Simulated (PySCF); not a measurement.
Members of one series of related molecules.

All values: CAM-B3LYP/def2-SVPD (PySCF) at GFN2-xTB geometries, gas phase, one conformer each. Core orbitals are frozen in the response; Δα² is half the sum of the squared differences of the principal polarisabilities.

Task: Rank by mean static polarisability, lowest first.
A. `C=C(C[SiH3])O[SiH2]O`
B. `C=NC(=C)O[SiH2]O`
C. `C=C(CC)O[SiH2]O`
D. `C=C(O[SiH2]O)C(F)(F)F`

Result: D (10.34 Å³), B (11.56 Å³), C (11.88 Å³), A (14.03 Å³).

Task: Rank by polarisability anisotropy Δα, highest first.
A. `[CH2:1]=[C:2]([O:3][SiH2:4][OH:5])[C:6]([F:7])([F:8])[F:9]` with C1–C2–O3–Si4 2°, C2–O3–Si4–O5 -179°, O3–Si4–O5–H -19°
B. `[CH2:1]=[N:2][C:3](=[CH2:4])[O:5][SiH2:6][OH:7]` with C1–N2–C3–C4 43°, N2–C3–O5–Si6 -4°, C3–O5–Si6–O7 179°, O5–Si6–O7–H 179°
C. `[CH2:1]=[C:2]([CH2:3][CH3:4])[O:5][SiH2:6][OH:7]` with C1–C2–C3–C4 -111°, C1–C2–O5–Si6 -1°, C2–O5–Si6–O7 58°, O5–Si6–O7–H 49°
D. `[CH2:1]=[C:2]([CH2:3][SiH3:4])[O:5][SiH2:6][OH:7]` with C1–C2–C3–Si4 -117°, C1–C2–O5–Si6 -3°, C2–O5–Si6–O7 61°, O5–Si6–O7–H 49°

Result: B (4.69 Å³), D (3.32 Å³), A (2.84 Å³), C (2.61 Å³).

Task: Rank by dipole moment, lowest first.
A. `[CH2:1]=[C:2]([CH2:3][CH3:4])[O:5][SiH2:6][OH:7]` with C1–C2–C3–C4 -111°, C1–C2–O5–Si6 -1°, C2–O5–Si6–O7 58°, O5–Si6–O7–H 49°
B. `[CH2:1]=[C:2]([O:3][SiH2:4][OH:5])[C:6]([F:7])([F:8])[F:9]` with C1–C2–O3–Si4 2°, C2–O3–Si4–O5 -179°, O3–Si4–O5–H -19°
C. `[CH2:1]=[N:2][C:3](=[CH2:4])[O:5][SiH2:6][OH:7]` with C1–N2–C3–C4 43°, N2–C3–O5–Si6 -4°, C3–O5–Si6–O7 179°, O5–Si6–O7–H 179°
D. `[CH2:1]=[C:2]([CH2:3][SiH3:4])[O:5][SiH2:6][OH:7]` with C1–C2–C3–Si4 -117°, C1–C2–O5–Si6 -3°, C2–O5–Si6–O7 61°, O5–Si6–O7–H 49°

Result: D (0.90 D), A (1.32 D), B (2.08 D), C (2.24 D).

All values together:

```
               SMILES     formula  μ (D)  HOMO (eV)  LUMO (eV)  α (Å³)  Δα (Å³)  electrons  α per electron (Å³)
      C=C(CC)O[SiH2]O   C4H10O2Si   1.32      -8.21       0.81   11.88     2.61         64                0.186
C=C(O[SiH2]O)C(F)(F)F  C3H5F3O2Si   2.08      -9.23       0.59   10.34     2.84         80                0.129
     C=NC(=C)O[SiH2]O   C3H7NO2Si   2.24      -7.90      -0.32   11.56     4.69         62                0.186
 C=C(C[SiH3])O[SiH2]O  C3H10O2Si2   0.90      -8.16       0.75   14.03     3.32         72                0.195
```

Conformers: `[CH2:1]=[C:2]([CH2:3][CH3:4])[O:5][SiH2:6][OH:7]` with C1–C2–C3–C4 -111°, C1–C2–O5–Si6 -1°, C2–O5–Si6–O7 58°, O5–Si6–O7–H 49°; `[CH2:1]=[C:2]([O:3][SiH2:4][OH:5])[C:6]([F:7])([F:8])[F:9]` with C1–C2–O3–Si4 2°, C2–O3–Si4–O5 -179°, O3–Si4–O5–H -19°; `[CH2:1]=[N:2][C:3](=[CH2:4])[O:5][SiH2:6][OH:7]` with C1–N2–C3–C4 43°, N2–C3–O5–Si6 -4°, C3–O5–Si6–O7 179°, O5–Si6–O7–H 179°; `[CH2:1]=[C:2]([CH2:3][SiH3:4])[O:5][SiH2:6][OH:7]` with C1–C2–C3–Si4 -117°, C1–C2–O5–Si6 -3°, C2–O5–Si6–O7 61°, O5–Si6–O7–H 49°.

Timing: 4 timed runs behind this (TDDFT CAM-B3LYP/def2-SVPD; inputs of 14 to 17 atoms) took 48 s to 1.7 min of wall time each, on one thread of Arm Neoverse V1 or Intel Xeon at 2.7 GHz. The hosts were shared with other jobs, which can slow a run.
